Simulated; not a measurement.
Reactions of C$_{2}$H$_{7}$FO$_{2}$Si$_{2}$ (`C=C[SiH2][Si](O)(O)F`).

Program: an electronic-structure code. Geometries: PBE0-D4/def2-TZVP. ΔE: electronic, gas phase. CCSD(T)/CBS is the MP2 limit (def2-TZVPP, def2-QZVPP) plus CCSD(T) − MP2 in def2-TZVPP, frozen cores. This one scheme is used for every species. Functionals use def2-TZVPP. B3LYP here is the variant with VWN-RPA as its local correlation; programs differ in this. Elements past krypton have def2 core potentials. For Te outer-core shells are correlated without core-valence functions, which leaves a few kJ/mol of doubt a bond. Each species was taken in one conformer, which may not be the lowest.

```csv
reaction,B3LYP-D4 (kcal/mol),CCSD(T)/CBS(def2) (kcal/mol)
`C=C[SiH2][Si](O)(O)F` + `O[Si](Cl)(Cl)Cl` → `C=CO[Si](Cl)(Cl)Cl` + `O[Si](O)(F)[SiH3]`,13.6,15.9
`C=C[SiH2][Si](O)(O)F` + `OBCl` → `C=C[SiH2]B(O)Cl` + `O[SiH](O)F`,4.5,3.0
`C=C[SiH2][Si](O)(O)F` + HCl → `O[Si](O)(F)Cl` + `C=C[SiH3]`,-25.1,-26.5
`C=C[SiH2][Si](O)(O)F` + `C[SiH2][TeH]` → `C=C[Te][SiH2]C` + `O[Si](O)(F)[SiH3]`,7.6,6.8
`C=C[SiH2][Si](O)(O)F` + CH₃NH₂ → `C=C[SiH2]CN` + `O[SiH](O)F`,2.3,0.8
`C=C[SiH2][Si](O)(O)F` + silanol → `C=C[SiH2]O[SiH3]` + `O[SiH](O)F`,-29.0,-30.0
`C=C[SiH2][Si](O)(O)F` + `CO[Si](N)(O)O` → `CO[SiH2][Si](O)(O)F` + `C=C[Si](N)(O)O`,7.2,7.5
`C=C[SiH2][Si](O)(O)F` + `CO[SiH2]Cl` → `C=C[SiH2]Cl` + `CO[SiH2][Si](O)(O)F`,4.1,4.1
```

Largest T1 diagnostic: 0.013, for `C=C[SiH2]B(O)Cl`.

Wall times of runs on species here (2 to 14 atoms): PBE0-D4/def2-TZVPP single point (21 runs), 0.2 to 9.5 s each on 2 to 4 threads, plus one NVIDIA H100 GPU for 6 of the runs; PBE0-D4/def2-TZVP vibrational analysis (14 runs), 1.5 s to 6.5 min each on 2 to 4 threads, plus one NVIDIA H100 GPU for one of the runs. They ran on AMD EPYC 7R13 or Arm Neoverse V1 (where recorded). Some hosts and some GPUs were shared, so the times are rough. The program was a development build.
